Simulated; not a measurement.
Minus the highest occupied eigenvalue as an estimate of the ionisation energy, Se20+ to Se33+. The LB94 potential has the -1/r tail that LDA and GGA lack but no energy functional. All-electron calculation, scalar-relativistic Kohn-Sham, LB94 model potential, spin-polarised, spherical densities, finite nucleus; open shells are filled with parallel spins first; Fermi nuclear charge, rms radius 4.14 fm. Program: a radial shooting solver on a logarithmic mesh with Libxc functionals.

[
 {"species": "Se20+", "configuration": "[Ne] 3s2 3p2", "HOMO": "3p up", "-e(HOMO) (eV)": "839.22", "<r> (bohr)": "0.479", "IE, NIST (eV)": "846", "kind": "semi-emp."},
 {"species": "Se21+", "configuration": "[Ne] 3s2 3p1", "HOMO": "3p up", "-e(HOMO) (eV)": "886.99", "<r> (bohr)": "0.472", "IE, NIST (eV)": "887", "kind": "semi-emp."},
 {"species": "Se22+", "configuration": "[Ne] 3s2", "HOMO": "3s", "-e(HOMO) (eV)": "992.13", "<r> (bohr)": "0.478", "IE, NIST (eV)": "990", "kind": "semi-emp."},
 {"species": "Se23+", "configuration": "[Ne] 3s1", "HOMO": "3s up", "-e(HOMO) (eV)": "1042.4", "<r> (bohr)": "0.473", "IE, NIST (eV)": "1036.4", "kind": "semi-emp."},
 {"species": "Se24+", "configuration": "[Ne]", "HOMO": "2p", "-e(HOMO) (eV)": "2532.9", "<r> (bohr)": "0.167", "IE, NIST (eV)": "2541", "kind": "semi-emp."},
 {"species": "Se25+", "configuration": "[He] 2s2 2p5", "HOMO": "2p down", "-e(HOMO) (eV)": "2666.0", "<r> (bohr)": "0.165", "IE, NIST (eV)": "2674", "kind": "semi-emp."},
 {"species": "Se26+", "configuration": "[He] 2s2 2p4", "HOMO": "2p down", "-e(HOMO) (eV)": "2799.6", "<r> (bohr)": "0.163", "IE, NIST (eV)": "2820", "kind": "semi-emp."},
 {"species": "Se27+", "configuration": "[He] 2s2 2p3", "HOMO": "2p up", "-e(HOMO) (eV)": "2969.7", "<r> (bohr)": "0.160", "IE, NIST (eV)": "2964", "kind": "semi-emp."},
 {"species": "Se28+", "configuration": "[He] 2s2 2p2", "HOMO": "2p up", "-e(HOMO) (eV)": "3111.7", "<r> (bohr)": "0.158", "IE, NIST (eV)": "3146", "kind": "semi-emp."},
 {"species": "Se29+", "configuration": "[He] 2s2 2p1", "HOMO": "2p up", "-e(HOMO) (eV)": "3254.1", "<r> (bohr)": "0.156", "IE, NIST (eV)": "3302", "kind": "semi-emp."},
 {"species": "Se30+", "configuration": "[He] 2s2", "HOMO": "2s", "-e(HOMO) (eV)": "3498.2", "<r> (bohr)": "0.181", "IE, NIST (eV)": "3507", "kind": "semi-emp."},
 {"species": "Se31+", "configuration": "[He] 2s1", "HOMO": "2s up", "-e(HOMO) (eV)": "3633.0", "<r> (bohr)": "0.180", "IE, NIST (eV)": "3636.5", "kind": "theory"},
 {"species": "Se32+", "configuration": "[He]", "HOMO": "1s", "-e(HOMO) (eV)": "15314.5", "<r> (bohr)": "0.0437", "IE, NIST (eV)": "15367.5", "kind": "theory"},
 {"species": "Se33+", "configuration": "1s1", "HOMO": "1s up", "-e(HOMO) (eV)": "15898.1", "<r> (bohr)": "0.0432", "IE, NIST (eV)": "15968.1", "kind": "theory"}
]

Reference values: NIST Atomic Spectra Database (exp. = measured, semi-emp. = semi-empirical, theory = theoretical value adopted there). Open shells are spherical and high-spin; term and fine-structure splittings are not resolved.

Time and hardware: 14 timed runs behind this took 0.01 to 0.07 s of wall time each (median 0.05 s), on one thread (processor not recorded).
